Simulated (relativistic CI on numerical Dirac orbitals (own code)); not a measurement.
Bk⁶⁷⁺: q coefficients and field-shift factors

These numbers are calculated, not measured: Dirac-Coulomb-Breit CI, separate exchange-only KLI orbitals for each configuration, derivatives by finite differences, unscaled Slater integrals, QED left out (own radial code, finite nucleus).

Configurations in the expansion (outside the closed core [Ar] 3d10): 4s², 4s4p, 4p², 4s4d, 4s4f, 4d², 4p4d, 4f². Levels of other configurations are missing.

With x = (α/α₀)² − 1 an excitation energy changes as ω = ω₀ + qx; K = 2q/ω₀ is the relative enhancement. Terms are leading LS components, so labels can repeat. The field-shift factor is F = δν/δ⟨r²⟩ for the transition from the lowest level.

Lowest level 4s² ¹S0.

| Level | ω₀ (cm⁻¹) | q (cm⁻¹) | K | F (GHz/fm²) |
| --- | --- | --- | --- | --- |
| 4s4p ³P°0 | 1195547 | 375300 | 0.628 | -21200 |
| 4s4p ³P°1 | 1294244 | 399200 | 0.617 | -21300 |
| 4p² ³P0 | 2709956 | 808100 | 0.596 | -42600 |
| 4s4p ³P°2 | 4644695 | 5.391e+06 | 2.32 | -24600 |
| 4s4p ¹P°1 | 4849298 | 5.382e+06 | 2.22 | -24600 |
| 4p² ³P1 | 6074841 | 5.794e+06 | 1.91 | -46000 |
| 4p² ¹D2 | 6088744 | 5.78e+06 | 1.9 | -45000 |
| 4s4d ³D1 | 6612877 | 5.539e+06 | 1.68 | -24500 |
| 4s4d ³D2 | 6680185 | 5.567e+06 | 1.67 | -25200 |
| 4s4d ³D3 | 7298678 | 6.265e+06 | 1.72 | -24400 |
| 4s4d ¹D2 | 7404133 | 6.275e+06 | 1.7 | -24900 |
| 4p4d ³F°2 | 7867296 | 5.933e+06 | 1.51 | -45900 |
| 4p4d ³D°1 | 8088397 | 5.954e+06 | 1.47 | -45900 |
| 4p4d ³P°2 | 8674102 | 6.672e+06 | 1.54 | -45900 |
| 4p4d ³F°3 | 8680408 | 6.671e+06 | 1.54 | -45400 |
| 4s4f ³F°2 | 9305544 | 6.251e+06 | 1.34 | -24300 |
| 4s4f ³F°3 | 9319788 | 6.276e+06 | 1.35 | -24400 |
| 4s4f ³F°4 | 9507802 | 6.455e+06 | 1.36 | -24200 |
| 4p² ³P2 | 9554513 | 1.077e+07 | 2.26 | -49300 |
| 4s4f ¹F°3 | 9569507 | 6.486e+06 | 1.36 | -24800 |
| 4p² ¹S0 | 9656475 | 1.079e+07 | 2.23 | -49300 |
| 4p4d ³D°2 | 11407869 | 1.094e+07 | 1.92 | -49300 |
| 4p4d ³P°0 | 11448086 | 1.095e+07 | 1.91 | -49300 |

At this charge energies of transitions that change n are usually good to better than 1 %, and those within a shell (Δn = 0) to a few per cent.
